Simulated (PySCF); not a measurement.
Si(F)2(OH)2 (F₂H₂O₂Si), SMILES O[Si](O)(F)F. Atoms are numbered in the order given.

```xyz
7

O     -0.2512     1.5997    -0.1315
Si     0.0147    -0.0078     0.0089
O      1.6152    -0.3015    -0.0199
F     -0.7644    -0.7859    -1.1664
F     -0.5854    -0.6064     1.3716
H     -1.1466     1.9112    -0.2975
H      2.1771     0.3420    -0.4627
```

Geometry optimised at ωB97X-D3(BJ)/def2-SVP. One conformer was computed; it need not be the lowest.

All values below come from B3LYP/def2-TZVP run with PySCF.

Atomic charges (e):

```csv
atom,Löwdin,IAO,meta-Löwdin,Mulliken
O1,-0.09,-0.80,___,-0.51
Si2,-0.26,1.88,___,0.97
O3,-0.07,-0.80,___,-0.50
F4,0.02,-0.53,___,-0.31
F5,0.03,-0.53,___,-0.31
H6,0.19,0.39,___,0.33
H7,0.19,0.39,___,0.34
```

### Question
What belongs in the gaps? (Estimate from the structure and the level; the computed values follow.)

### Answer

- O1, meta-Löwdin: -0.75
- Si2, meta-Löwdin: 1.75
- O3, meta-Löwdin: -0.74
- F4, meta-Löwdin: -0.50
- F5, meta-Löwdin: -0.49
- H6, meta-Löwdin: 0.37
- H7, meta-Löwdin: 0.37

### Question
Give the Mayer and Wiberg (Löwdin basis) orders of the bonds. (An estimate is asked for; the answer gives what the named calculation found.)

### Answer

```tsv
bond	Mayer	Wiberg
O1–Si2	1.22	1.70
Si2–O3	1.25	1.71
Si2–F4	1.10	1.69
Si2–F5	1.12	1.71
O1–H6	0.87	1.01
O3–H7	0.87	1.00
```
